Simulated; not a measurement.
All-electron atom: the bohrium ion Bh6+ in [Rn] 5f14 6d(3/2: 1, 5/2: 0) (the NIST ground configuration). Method: Dirac Kohn-Sham, relativistic LDA (MacDonald-Vosko exchange, VWN5 correlation), spin-unpolarised, spherical densities, finite nucleus; Fermi nuclear charge, rms radius 5.97 fm (estimated from 0.836 A^(1/3) + 0.57 fm); computed with a radial shooting solver on a logarithmic mesh with Libxc functionals.

Unscreened Slater integrals over Kohn-Sham orbitals (cm^-1). Large and small components are both included. Empty in this configuration: 6d5/2.

integral,value
"F0(6d3/2,6d3/2)",119370
"F2(6d3/2,6d3/2)",65520
"F0(6d3/2,5f7/2)",144770
"F2(6d3/2,5f7/2)",48954
"G3(6d3/2,5f7/2)",17878
"G5(6d3/2,5f7/2)",14157
"F0(6d3/2,6p3/2)",130390
"F2(6d3/2,6p3/2)",68896
"G1(6d3/2,6p3/2)",83379
"G3(6d3/2,6p3/2)",52890
"F0(6d3/2,5f5/2)",145300
"F2(6d3/2,5f5/2)",47916
"G1(6d3/2,5f5/2)",19366
"G3(6d3/2,5f5/2)",16801
"F0(6d3/2,6d5/2)",116910
"F2(6d3/2,6d5/2)",64117
"G2(6d3/2,6d5/2)",63866
"G4(6d3/2,6d5/2)",43612
"F0(5f7/2,5f7/2)",238250
"F2(5f7/2,5f7/2)",120580
"F4(5f7/2,5f7/2)",79878
"F6(5f7/2,5f7/2)",59133
"F0(5f7/2,6p3/2)",171220
"F2(5f7/2,6p3/2)",69462
"G2(5f7/2,6p3/2)",34901
"G4(5f7/2,6p3/2)",27560
"F0(5f7/2,5f5/2)",241110
"F2(5f7/2,5f5/2)",121970
"F4(5f7/2,5f5/2)",80816
"G2(5f7/2,5f5/2)",121670
"G4(5f7/2,5f5/2)",80648
"G6(5f7/2,5f5/2)",59720
"F0(5f7/2,6d5/2)",139770
"F2(5f7/2,6d5/2)",45268
"F4(5f7/2,6d5/2)",23426
"G1(5f7/2,6d5/2)",17595
"G3(5f7/2,6d5/2)",15495
"G5(5f7/2,6d5/2)",12400
"F0(6p3/2,6p3/2)",146710
"F2(6p3/2,6p3/2)",81052
"F0(6p3/2,5f5/2)",172100
"F2(6p3/2,5f5/2)",68405
"G2(6p3/2,5f5/2)",32849
"G4(6p3/2,5f5/2)",26193
"F0(6p3/2,6d5/2)",126920
"F2(6p3/2,6d5/2)",65780
"G1(6p3/2,6d5/2)",76690
"G3(6p3/2,6d5/2)",48796
"F0(5f5/2,5f5/2)",244100
"F2(5f5/2,5f5/2)",123530
"F4(5f5/2,5f5/2)",81897
"F0(5f5/2,6d5/2)",140240
"F2(5f5/2,6d5/2)",44272
"F4(5f5/2,6d5/2)",22617
"G1(5f5/2,6d5/2)",16203
"G3(5f5/2,6d5/2)",14550
"G5(5f5/2,6d5/2)",11717
"F0(6d5/2,6d5/2)",114660
"F2(6d5/2,6d5/2)",63078
"F4(6d5/2,6d5/2)",43078

Cost: the calculation behind this took 0.22 s of wall time on one thread (processor not recorded).
